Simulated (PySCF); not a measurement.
# Gas-phase XPS of `C=CO[SiH2]O`, computed

C2H6O2Si.
Bonds: C1–C2 (double), C2–O3, O3–Si4, Si4–O5. Hydrogens: H6, H7 on C1; H8 on C2; H9, H10 on Si4; H11 on O5.

Method: PySCF 2.14.0, delta-SCF UKS SCAN, pcX-2 on the ionised atom, pcseg-1 elsewhere, spin-free X2C. Each binding energy is the total energy of the core-ionised species, with the hole localised on one atom, minus that of the ground state; both are solved self-consistently, so orbital relaxation is included.

Q: What binding energy does each computed site have?

A: 
```tsv
atom(s)	bonded to	level	binding energy (eV)	2p1/2 (eV)	above the level's lowest (eV)	count
C1	C (double bond) and 2 H	C 1s	289.97	–	0.00	1
C2	O, C (double bond) and H	C 1s	292.21	–	+2.24	1
O3	C and Si	O 1s	538.63	–	0.00	1
Si4	2 O and 2 H	Si 2p3/2	108.11	108.74	0.00	1
Si4	2 O and 2 H	Si 1s	1848.19	–	0.00	1
O5	H and Si	O 1s	538.90	–	+0.27	1
```

The listed C 1s values span 2.24 eV, from C1 (bonded to C (double bond) and 2 H) to C2 (bonded to O, C (double bond) and H).

The listed O 1s values span 0.27 eV, from O3 (bonded to C and Si) to O5 (bonded to H and Si). Summing the Pauling electronegativity differences to the bonded atoms, each weighted by its formal bond order, gives -2.43 for the lowest site and -2.78 for the highest; the largest sum, -2.43, belongs to O3, 0.27 eV below the top. The smallest sum, -2.78, belongs to O5, 0.27 eV above the lowest.

Q: Which photon energy gives electrons from C 1s of C1 a kinetic energy of 20 eV, and what is their de Broglie wavelength?

A: hν = 289.97 + 20 = 309.97 eV, recoil neglected; λ = 12.264 Å/√(E/eV) = 2.74 Å.

The 2p values add to the ΔSCF energy of one spin-free hole a correction within the shell (spin–orbit coupling, ligand field). 2p1/2 minus 2p3/2 (ligand field included): Si 0.63 eV. Geometry: PBE0-D3(BJ)/def2-SVP, one conformer, isolated molecule.

Conformer computed: `[CH2:1]=[CH:2][O:3][SiH2:4][OH:5]`: C1–C2–O3–Si4 27°, C2–O3–Si4–O5 -68°, H–O5–Si4–O3 179°.

The PySCF run behind this (11 atoms in its input) needed 32 s on one thread (processor not recorded).
